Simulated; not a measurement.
Program: an electronic-structure code.

The input (input.yaml):

```yaml
crystal:
  periodic: [false, false, false]
  atoms:
    - { symbol: Cl, position_ang: [-2.354804, 0.10478, -0.089502] }
    - { symbol: Si, position_ang: [-0.321992, -0.071369, -0.381175] }
    - { symbol: Se, position_ang: [0.665261, 0.319102, 1.63407] }
    - { symbol: H, position_ang: [-0.042727, -1.438557, -0.875181] }
    - { symbol: H, position_ang: [0.084548, 0.924158, -1.398414] }
    - { symbol: H, position_ang: [2.011715, 0.097786, 1.064002] }
basis:
  gaussian: { orbitals: def2-mTZVP }
hamiltonian:
  xc: pbe0
neb:
  order_check: false
  images: 3
  f_tol: 0.05
  max_iterations: 8
  initial_path: idpp
  climbing: false
  final_atoms:
    - { symbol: Cl, position_ang: [-2.13397863, 0.39472092, 0.11038157] }
    - { symbol: Si, position_ang: [-0.243248, -0.22639763, -0.44916544] }
    - { symbol: Se, position_ang: [1.20454035, -0.43564516, 1.28367772] }
    - { symbol: H, position_ang: [-0.35448219, -1.58224597, -1.02772107] }
    - { symbol: H, position_ang: [0.24833854, 0.76086201, -1.43426336] }
    - { symbol: H, position_ang: [1.32083093, 1.02460583, 1.47089057] }
  optimiser: cg
```

Run as:

```bash
$ dft run input.yaml --threads 2 --pin off --max-ram 3072MiB --backend cpu --events-out ev --progress --plain --runs-dir out
```

Q: What happens when this is run?

A: The program refused the input.

```
Error: YAML parse error: error: line 28 column 14: unknown variant `cg`, expected one of quadratic_models, fire, lbfgs
  --> <input>:28:14
   |
26 |     - { symbol: H, position_ang: [0.24833854, 0.76086201, -1.43426336] }
27 |     - { symbol: H, position_ang: [1.32083093, 1.02460583, 1.47089057] }
28 |   optimiser: cg
   |              ^ unknown variant `cg`, expected one of quadratic_models, fire, lbfgs
```

Timing: the PBE0/def2-mTZVP path search behind this (6 atoms in its input) lasted 0.03 s of wall time on 2 threads of AMD EPYC 9R14 (Zen 4). The host was shared with other jobs. The program was a development build.
